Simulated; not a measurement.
trans-MnF2(en)2 (C₄H₁₆F₂MnN₄): single points at one geometry.

```yaml
crystal:
  periodic: [false, false, false]
  atoms:
    - {symbol: Mn, position_ang: [0.165020, -0.174972, -0.010621]}
    - {symbol: F, position_ang: [-0.128026, -0.640297, 1.896647]}
    - {symbol: F, position_ang: [0.627942, 0.116543, -1.917895]}
    - {symbol: N, position_ang: [2.317120, 0.358112, 0.604744]}
    - {symbol: C, position_ang: [2.676957, 1.548085, -0.168519]}
    - {symbol: C, position_ang: [1.645831, 2.651733, 0.036938]}
    - {symbol: N, position_ang: [0.315340, 2.176569, -0.325672]}
    - {symbol: H, position_ang: [2.236686, 0.543068, 1.607619]}
    - {symbol: H, position_ang: [3.009094, -0.381564, 0.487378]}
    - {symbol: H, position_ang: [3.681225, 1.948442, 0.075636]}
    - {symbol: H, position_ang: [2.658939, 1.244942, -1.229047]}
    - {symbol: H, position_ang: [1.639307, 2.956386, 1.101215]}
    - {symbol: H, position_ang: [1.977354, 3.537871, -0.543624]}
    - {symbol: H, position_ang: [0.321007, 1.812170, -1.295745]}
    - {symbol: H, position_ang: [-0.387929, 2.905733, -0.221142]}
    - {symbol: N, position_ang: [-2.186459, -0.171391, 0.349740]}
    - {symbol: C, position_ang: [-2.757869, -1.461632, -0.019459]}
    - {symbol: C, position_ang: [-1.725535, -2.568869, 0.158741]}
    - {symbol: N, position_ang: [-0.524019, -2.281795, -0.627378]}
    - {symbol: H, position_ang: [-1.809852, -0.213626, 1.314207]}
    - {symbol: H, position_ang: [-2.866483, 0.581796, 0.263467]}
    - {symbol: H, position_ang: [-3.656462, -1.737844, 0.570878]}
    - {symbol: H, position_ang: [-3.076506, -1.421807, -1.078917]}
    - {symbol: H, position_ang: [-1.407414, -2.584203, 1.214900]}
    - {symbol: H, position_ang: [-2.197348, -3.540252, -0.090687]}
    - {symbol: H, position_ang: [-0.716577, -2.179905, -1.626760]}
    - {symbol: H, position_ang: [0.168646, -3.023310, -0.526625]}
basis:
  gaussian: {orbitals: def2-TZVP, fitting: {mean_field: def2-universal-jkfit}, initial_orbitals: start.molden}
magnetization: {spin_polarized: true, initial_magnetization: 5}
hamiltonian: {xc: pbe0, dispersion: d4}
scf: {omitted_lower_state_checks: [starts]}
output: {orbitals: {seedname: orbitals}}
```

The file start.molden holds the orbitals of an earlier run on this structure, at another level or in another basis.

```sh
$ dft run in.yaml --threads 2 --pin off --events-out ev --progress --plain --max-ram 32768MiB --backend cuda --devices 0, --max-vram 18GiB
```

Output, abridged:

```
Functional definition: PBE0
1314 factors; integrals over basis functions are off by at most 1.6e0 eV
mean field evaluation 1: about -47102.7978 eV, gradient 1.7e2 eV
mean field evaluation 2: about -47110.9518 eV, gradient 8.5e0 eV
mean field evaluation 4: about -47111.2874 eV, gradient 3.2e-1 eV
mean field evaluation 8: about -47111.2884 eV, gradient 1.3e-5 eV
mean field -47111.28836881 eV, -1731.3079143755 hartree, gradient 1.3e-5 eV, S^2 8.754251; 0 other end points of the search recorded, 0 dependent functions left out
reference -47111.28841846 eV, -1731.3079162004 hartree; 58, 53 occupied and 393, 398 virtual orbitals, 1314 factors
Total energy: -47111.92379947 eV, -1731.3312660218 hartree
Checks for a lower state left out: starts
```

It took 18 s on 2 threads of AMD EPYC 7R13 on a shared host and a share (18 GiB) of an NVIDIA H100 80GB HBM3, peak host memory 0.92 GiB.

The first input with `hamiltonian: {xc: {name: B2PLYP}}` and without the key `output` (abridged; 17 s):

```
Functional definition: B2PLYP
mean field -47095.53097744 eV, -1730.7288409233 hartree, gradient 2.1e-6 eV, S^2 8.753393
15 core orbitals not correlated: weight in the atoms' cores, before any rotation towards them, 1.000 or more for the frozen orbitals, at most 0.000 for the correlated occupied ones
second order -79.29981479 eV of doubles, -0.00000000 eV of singles
Total energy: -47116.94217878 eV, -1731.5156880598 hartree
Checks for a lower state left out: starts
```

The first input with `gaussian: {orbitals: STO-3G}`, `hamiltonian: {xc: hf}` (abridged; 20 s):

```
Functional definition: HF
mean field -46468.47202937 eV, -1707.6848496176 hartree, gradient 5.8e-5 eV, S^2 8.762107
Total energy: -46468.47202937 eV, -1707.6848496176 hartree
Checks for a lower state left out: starts
```

First input, but with `gaussian: {orbitals: 6-31G}`, `hamiltonian: {xc: {name: B3LYP}, dispersion: d4}` (abridged; 20 s):

```
Functional definition: B3LYP
mean field evaluation 16: about -47121.6591 eV, gradient 4.0e-4 eV
mean field -47121.65905488 eV, -1731.6890300591 hartree, gradient 6.4e-5 eV, S^2 8.752797
Total energy: -47122.83225400 eV, -1731.7321443317 hartree
Checks for a lower state left out: starts
```

First input, but with `gaussian: {orbitals: def2-TZVP, initial_orbitals: start.molden}`, `correlation: {method: mp2}` and without the key `hamiltonian` (abridged; 22 s):

```
Functional definition: HF
mean field -47012.95885446 eV, -1727.6943713732 hartree, gradient 3.1e-6 eV, S^2 8.753196
15 core orbitals not correlated: weight in the atoms' cores, before any rotation towards them, 1.000 or more for the frozen orbitals, at most 0.000 for the correlated occupied ones
second order -65.99311218 eV of doubles, -0.00000000 eV of singles
Total energy: -47078.95196663 eV, -1730.1195735139 hartree
Checks for a lower state left out: starts
```

Geometry: r2SCAN-D4/def2-SVP.

The 6-31G sets use Cartesian d functions. B3LYP takes the VWN-RPA correlation. Correlated methods freeze 15 core orbitals; core or outer-core shells of Mn are correlated, in sets that lack core-valence functions. Single mean-field runs in def2-TZVP are fitted with def2-universal-jkfit.
